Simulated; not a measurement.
Input (wB97X-V/def2-TZVPD):

Input:
```yaml
crystal:
  periodic: [false, false, false]
  atoms:
    - {symbol: Si, position_ang: [-0.00000000, -0.00000000, -1.51599915]}
    - {symbol: Br, position_ang: [0.00000000, 0.00000000, 0.60639966]}
basis:
  gaussian:
    orbitals: def2-TZVPD
hamiltonian:
  xc: {name: wB97X-V}
total_charge: 1
output: {forces: true}
```

Output:

```
WARN dft: RAYON_NUM_THREADS=1 ignored (pool sized by the plan → 1); use --threads N
Functional definition: wB97X-V
integrals: 0.05 GiB planned
740 factors; their error is unknown
integrals: 0.08 GiB planned
146 factors; integrals over basis functions are off by at most 2.7e-4 eV
mean field: 0.40 GiB planned
mean field evaluation 1: about -77905.3152 eV, gradient 2.7e1 eV
mean field evaluation 2: about -77905.6748 eV, gradient 3.3e1 eV
mean field evaluation 4: about -77907.8138 eV, gradient 5.1e-1 eV
mean field evaluation 8: about -77908.0289 eV, gradient 2.5e-1 eV
mean field evaluation 16: about -77908.0290 eV, gradient 1.6e-5 eV
mean field -77908.02897259 eV, -2863.0672567839 hartree, gradient 1.6e-5 eV, S^2 0.000000; 0 other end points of the search recorded, 0 dependent functions left out
the calculation of the forces begins
reference -77908.02897120 eV, -2863.0672567328 hartree; 24, 24 occupied and 76, 76 virtual orbitals, 740 factors
Total energy: -77908.02897120 eV, -2863.0672567328 hartree
Atom 0 at    -0.000000    -0.000000    -1.515999 Å, force    -0.000000    -0.000000     0.524032 eV/Å
Atom 1 at     0.000000     0.000000     0.606400 Å, force    -0.000000     0.000000    -0.524032 eV/Å
Dipole moment:    -0.000000    -0.000000    -0.963578 e Å
```
